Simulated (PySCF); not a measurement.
**Electric field gradients and quadrupole coupling constants**

Species: C2H10OSi4.
Structure used (GFN2-xTB), in Å, numbered top down from 1:
```
atom  x, y, z in Å
C1     2.0792    1.3947   -1.5775
C2     1.1745    0.9178   -0.9409
Si3   -0.1999    0.1348    0.0519
Si4   -1.2032    1.9033    1.1898
Si5   -1.5671   -0.8514   -1.5705
Si6    0.8918   -1.3976    1.4322
O7     1.8178   -2.3820    0.5209
H8     2.8608    1.8254   -2.1369
H9    -0.2991    2.6187    2.0920
H10   -2.3127    1.4108    2.0130
H11   -1.7674    2.9016    0.2806
H12   -2.1685    0.1234   -2.4848
H13   -2.6786   -1.5628   -0.9283
H14   -0.8690   -1.8312   -2.4066
H15    0.0179   -2.3824    2.0619
H16    1.7325   -0.7703    2.4613
H17    2.4839   -2.0408   -0.0678
```

Field gradients from the PBE0/pcSseg-1 density (PySCF, non-relativistic), principal values in atomic units, ordered |Vxx| ≤ |Vyy| ≤ |Vzz|:

| atom | Vxx | Vyy | Vzz |
| --- | --- | --- | --- |
| O7 | -0.3412 | -1.1535 | 1.4947 |

Problem. Find the asymmetry η = (Vxx − Vyy)/Vzz and the couplings χ = eQV/h (234.96 MHz × Q in barn × V in au), with Q(17O) = −0.0256 b.

Solution. 
```
atom     environment  nucleus     η  χzz (MHz)  χxx (MHz)  χyy (MHz)
  O7  silanol oxygen      17O  0.54      -8.99       2.05       6.94
```

Problem. What is Vzz at O7 in SI units (1 au = 9.71736 × 10²¹ V/m²)?

Solution. 1.4947 au = 14.524 × 10²¹ V/m².

Problem. And the gradient at the other heavy atoms, for which no coupling is worked out here?

Solution. 
| atom | environment | Vzz (au) | η |
| --- | --- | --- | --- |
| C1 | terminal alkyne carbon | -0.346 | 0.04 |
| C2 | alkyne carbon | -0.341 | 0.02 |
| Si3 | four-coordinate silicon | 0.363 | 0.34 |
| Si4 | SiH3 silicon | 0.119 | 0.23 |
| Si5 | SiH3 silicon | 0.149 | 0.13 |
| Si6 | oxygen-bound silicon | 0.405 | 0.58 |

Were the hydrogens deuterons (Q(2H) = 0.00286 b), χzz would run from 105 kHz (H16) to 346 kHz (H17).

Geometry: GFN2-xTB, one conformer, isolated molecule. GFN2-xTB bond lengths can be off by several hundredths of an ångström, more for odd bonds, and the gradients follow them. These gradients aren't converged with respect to the basis.

These values come from a run that also computed NMR shieldings. Time: 49 s of wall time (grids of density and orbitals included); peak memory 0.86 GiB. Hardware: one thread of an Arm Neoverse V1, shared host.
